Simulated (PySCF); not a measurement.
Al2(mu-NH2)2(H)4 (Al₂H₈N₂), SMILES [NH2][AlH2].[NH2][AlH2] (of the two monomers; the molecule is their bridged dimer), neutral, multiplicity 1. Atoms are numbered in the order given.

```xyz
12

Al     0.0000     0.0000    -1.4302
Al     0.0000     0.0000     1.4302
N      0.0000    -1.3637     0.0000
H      0.8173    -1.9781     0.0000
H     -0.8173    -1.9781     0.0000
H     -1.4001     0.0000    -2.1828
H      1.4001     0.0000    -2.1828
N      0.0000     1.3637     0.0000
H      0.8173     1.9781     0.0000
H     -0.8173     1.9781     0.0000
H     -1.4001     0.0000     2.1828
H      1.4001     0.0000     2.1828
```

Coordinates come from a B3LYP-D3(BJ)/def2-SVP optimisation. The isomer is the one that the SMILES or the coordinates give; other isomers of the formula were not compared.

Level of theory: PBE0/pcSseg-1 (PySCF).

GIAO shieldings, no solvent; atoms alike by connectivity are averaged. δ = σ(ref) − σ: ¹⁵N against NH3 (σ = 267.4 ppm); ¹H against TMS (σ = 31.56 ppm), references at their B3LYP-D3(BJ)/def2-TZVP geometries, non-relativistic.

**Question.** Estimate the chemical shifts. (Estimate from the structure and the level; the computed values follow.)

**Answer.** 
```csv
nucleus,atoms,count,δ (ppm)
¹⁵N,"N3, N8",2,28.5
¹H,"H6, H7, H11, H12",4,4.55
¹H,"H4, H5, H9, H10",4,1.23
```
